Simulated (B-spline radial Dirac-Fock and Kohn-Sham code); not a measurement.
**Run log: No**

ΔSCF core binding energies without Breit or QED terms, calculated with an atomic code on a B-spline grid. Keys: rel is the Hamiltonian (dirac, or spin-free x2c and nr, where L3 and M5 stand for the whole 2p and 3d shells), method is hf or an exchange,correlation pair (spin-unpolarised, also for the hole states), nuc the nuclear model, radius_factor scales its radius, rmax is the box in bohr, h the logarithmic mesh step, order the B-spline order, points the quadrature points per cell, c_factor scales the speed of light, and damp, ndamp, maxit and tol steer the iteration. The run stops when the commutator error falls below 10·tol·max(1, Z/10), or the numerical noise floor, and the energy has settled to about 1e-8 Ha; the virial ratio is −V/T.

Input (task.json):

```json
{"items": [{"Z": 102, "q": 0, "cfg": [[1, 0, 2], [2, 0, 2], [2, 1, 6], [3, 0, 2], [3, 1, 6], [3, 2, 10], [4, 0, 2], [4, 1, 6], [4, 2, 10], [4, 3, 14], [5, 0, 2], [5, 1, 6], [5, 2, 10], [5, 3, 14], [6, 0, 2], [6, 1, 6], [7, 0, 2]], "A": 259, "rrms": 5.8989, "do": "settings", "holes": ["K", "L3", "M5"],
  "settings": [{"rel": "dirac", "method": "hf", "nuc": "fermi", "radius_factor": 1.0, "rmax": 45.0, "h": 0.3, "order": 8, "points": 10, "c_factor": 1.0, "maxit": 60, "damp": 0.5, "ndamp": 3, "tol": 1e-08}]}]}
```

Command: `python xray2_run.py task.json out`

Ground-state iterations:

```
iter   energy (Ha)        error
   1   -36736.28658964  5.56e+00
   2   -36652.64640101  1.15e+00
   3   -36727.62733262  7.99e-01
   4   -36740.04719372  1.82e-01
   5   -36657.14094236  1.12e+00
   6   -36740.63085711  7.35e-02
   7   -36740.64302431  7.14e-02
   8   -36740.67891717  6.29e-02
   9   -36740.79390942  1.10e-02
  10   -36740.79882052  1.85e-03
  11   -36740.79899721  4.72e-04
  12   -36740.79901356  7.38e-05
  13   -36740.79901406  1.04e-05
  14   -36740.79901407  5.60e-07
```

The ground state converged in 14 iterations, with total energy -36740.79901 Ha, virial ratio 1.76629 and highest orbital energy -5.70 eV. ΔSCF binding energies: K (1s) 150269.4 eV, L3 (2p3/2) 21937.0 eV, M5 (3d5/2) 4757.5 eV.
